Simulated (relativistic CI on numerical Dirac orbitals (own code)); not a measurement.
Energy levels of Db LXXIX

Calculated at this level of theory: Dirac-Coulomb-Breit CI, separate exchange-only KLI orbitals for each configuration, QED by a radiative potential, unscaled Slater integrals (own radial code, finite nucleus).

Configuration list (outside the closed core [Ne]): 3s²3p⁶3d⁹, 3s²3p⁵3d¹⁰, 3s3p⁶3d¹⁰, 3s²3p⁶3d⁸4s, 3s²3p⁶3d⁸4p, 3s²3p⁶3d⁸4d, 3s²3p⁴3d¹⁰4s, 3s²3p⁵3d⁹4s, 3s²3p⁶3d⁸4f, 3s²3p⁴3d¹⁰4p, 3s²3p⁶3d⁷4s², 3s²3p⁵3d⁹4p, 3s²3p⁴3d¹⁰4d, 3s²3p⁶3d⁷4s4p, 3s3p⁵3d¹⁰4s, 3s²3p⁵3d⁹4d, 3s²3p⁶3d⁷4s4d, 3s²3p⁶3d⁸5s, 3s²3p⁶3d⁷4p², 3s²3p⁵3d⁸4s², 3s3p⁵3d¹⁰4p, 3s²3p⁵3d⁹4f, 3s3p⁶3d⁹4s, 3s²3p⁶3d⁸5p, 3s²3p⁶3d⁷4p4d, 3s3p⁵3d¹⁰4d, 3s²3p⁶3d⁸5d, 3s²3p⁵3d⁸4s4p, 3s²3p⁶3d⁸5f, 3s²3p⁶3d⁸5g, 3s²3p⁶3d⁷4d², 3p⁶3d¹⁰4s, 3s3p⁶3d⁹4p, 3s²3p⁵3d⁸4s4d, 3s²3p⁵3d⁸4p², 3s²3p⁴3d⁹4s². Levels of other configurations are missing.

```tsv
No.	Configuration	Term	J	E (10³ cm⁻¹)	%	Lifetime (s)	jj configuration (%)
41	3d⁸(1D)4p	²F°	7/2	36244.8	47	6.33e-14	3d5/2^4 4p3/2 (100)
42	3d⁸(3P)4p	²P°	3/2	36245.6	49	1.02e-14	3d5/2^4 4p3/2 (96)
43	3d⁸(3F)4p	⁴G°	5/2	36257.5	47	6.74e-14	3d3/2^2 3d5/2^6 4p1/2 (100)
44	3d⁸(3F)4p	²D°	3/2	36326.8	42	1.12e-14	3d3/2^2 3d5/2^6 4p1/2 (100)
45	3d⁸(1S)4p	²P°	3/2	36502.7	54	4.58e-14	3d5/2^4 4p3/2 (96)
46	3d⁸(1S)4p	²P°	1/2	36604.1	55	2.25e-14	3d3/2^2 3d5/2^6 4p1/2 (100)
47	3s²3p⁵3d⁹4s	⁴F°	9/2	36642.6	96	2.13e-13	3p3/2^3 3d5/2^5 4s (96)
48	3s²3p⁵3d⁹4s	²F°	7/2	36699.9	72	8.41e-15	3p3/2^3 3d5/2^5 4s (99)
49	3s²3p⁵3d⁹4s	²D°	5/2	36811.1	47	2.23e-14	3p3/2^3 3d5/2^5 4s (95)
50	3s²3p⁵3d⁹4s	²D°	3/2	36824.6	50	1.82e-14	3p3/2^3 3d5/2^5 4s (96)
51	3s²3p⁵3d⁹4s	⁴D°	7/2	37000.2	71	2.74e-14	3p3/2^3 3d5/2^5 4s (97)
52	3s²3p⁵3d⁹4s	²D°	5/2	37060.4	55	1.05e-14	3p3/2^3 3d5/2^5 4s (96)
53	3s²3p⁵3d⁹4s	²P°	1/2	37162.1	77	9.04e-14	3p3/2^3 3d5/2^5 4s (97)
54	3s²3p⁵3d⁹4s	²P°	3/2	37164.6	63	1.11e-14	3p3/2^3 3d5/2^5 4s (96)
55	3d⁸(3F)4d	⁴P	5/2	37936.5	29	2.08e-13	3d5/2^4 4d3/2 (80)
56	3s²3p⁵3d⁹4p	⁴D	7/2	37966.1	19	2.76e-13	3d5/2^4 4d3/2 (60)
57	3s²3p⁵3d⁹4p	²G	9/2	38020.3	22	2.29e-13	3d5/2^4 4d3/2 (52)
58	3d⁸(1D)4d	²D	3/2	38058.0	29	2.74e-13	3d5/2^4 4d3/2 (62)
59	3d⁸(1D)4d	²F	5/2	38072.3	22	2.32e-13	3d5/2^4 4d3/2 (60)
60	3d⁸(3F)4d	²H	11/2	38072.4	46	6.78e-14	3d5/2^4 4d3/2 (100)
61	3s²3p⁵3d⁹4p	⁴D	7/2	38151.5	34	1.22e-13	3p3/2^3 3d5/2^5 4p1/2 (66)
62	3d⁸(3P)4d	⁴P	1/2	38197.1	31	1.07e-13	3d5/2^4 4d3/2 (87)
63	3s²3p⁵3d⁹4p	²G	9/2	38213.8	23	7.13e-14	3p3/2^3 3d5/2^5 4p1/2 (52)
64	3d⁸(1D)4d	²G	7/2	38236.4	35	6.56e-14	3d5/2^4 4d3/2 (92)
65	3s²3p⁵3d⁹4p	²P	3/2	38311.0	25	9.91e-14	3p3/2^3 3d5/2^5 4p1/2 (72)
66	3s²3p⁵3d⁹4p	²F	5/2	38376.2	23	5.65e-14	3p3/2^3 3d5/2^5 4p1/2 (59)
67	3d⁸(1S)4d	²D	3/2	38460.6	43	7.17e-14	3d5/2^4 4d3/2 (82)
68	3s²3p⁵3d⁹4p	²F	7/2	38517.4	33	5.57e-14	3p3/2^3 3d5/2^5 4p1/2 (87)
69	3s²3p⁵3d⁹4p	⁴P	5/2	38546.7	28	4.53e-14	3p3/2^3 3d5/2^5 4p1/2 (81)
70	3s²3p⁵3d⁹4p	²P	1/2	38649.0	37	6.59e-14	3p3/2^3 3d5/2^5 4p1/2 (87)
71	3s²3p⁵3d⁹4p	²D	3/2	38688.9	40	5.68e-14	3p3/2^3 3d5/2^5 4p1/2 (73)
72	3d⁸(3F)4p	⁴D°	5/2	38927.8	44	4.72e-14	3d3/2^3 3d5/2^5 4p3/2 (98)
73	3d⁸(3F)4p	⁴G°	9/2	38928.8	69	7.84e-14	3d3/2^3 3d5/2^5 4p3/2 (100)
74	3d⁸(3F)4p	⁴D°	3/2	38939.4	46	1.42e-14	3d3/2^3 3d5/2^5 4p3/2 (96)
75	3d⁸(3F)4p	⁴F°	7/2	38950.0	56	6.05e-14	3d3/2^3 3d5/2^5 4p3/2 (99)
76	3d⁸(3P)4p	⁴P°	5/2	39039.4	43	3.64e-14	3d3/2^3 3d5/2^5 4p3/2 (99)
77	3d⁸(3P)4p	⁴D°	7/2	39052.6	42	6.41e-14	3d3/2^3 3d5/2^5 4p3/2 (99)
78	3d⁸(3P)4p	²D°	3/2	39063.9	33	1.50e-14	3d3/2^3 3d5/2^5 4p3/2 (96)
79	3d⁸(3P)4p	²P°	1/2	39074.6	41	1.47e-14	3d3/2^3 3d5/2^5 4p3/2 (96)
80	3d⁸(1G)4p	²H°	11/2	39077.8	82	7.94e-14	3d3/2^3 3d5/2^5 4p3/2 (100)
81	3d⁸(1G)4p	²F°	5/2	39084.5	75	9.89e-15	3d3/2^3 3d5/2^5 4p3/2 (96)
82	3d⁸(3F)4d	⁴H	13/2	39124.3	82	7.64e-13	3d5/2^4 4d5/2 (100)
83	3d⁸(3P)4p	²P°	1/2	39129.0	41	1.81e-14	3d3/2^3 3d5/2^5 4p3/2 (96)
84	3d⁸(1G)4p	²G°	7/2	39131.9	42	6.59e-14	3d3/2^3 3d5/2^5 4p3/2 (98)
85	3d⁸(3F)4d	²P	3/2	39137.8	53	6.78e-13	3d5/2^4 4d5/2 (99)
```

Energies count from the lowest computed level; ° marks odd parity; lifetimes are radiative, by E1, M1, E2, M2 decay to levels of this space only. Percentages are summed over parent terms; the parents shown are those of the largest component, closed shells are left out there. Filled j subshells are mostly left out of the jj labels.

The mean weight of the leading LS term, summed over parents, in these 45 levels is 47 %, and that of the leading jj configuration (from the same eigenvectors) 89 %, so jj coupling describes them better and the LS labels are nominal.

At this charge energies of transitions that change n are usually good to better than 1 %, and those within a shell (Δn = 0) to a few per cent.

LS names give the leading component of a level, which can be under half, so a name can repeat, a term be missing and a line seem to break the LS rules.

The run behind this needed 5.7 s on one thread (processor not recorded).
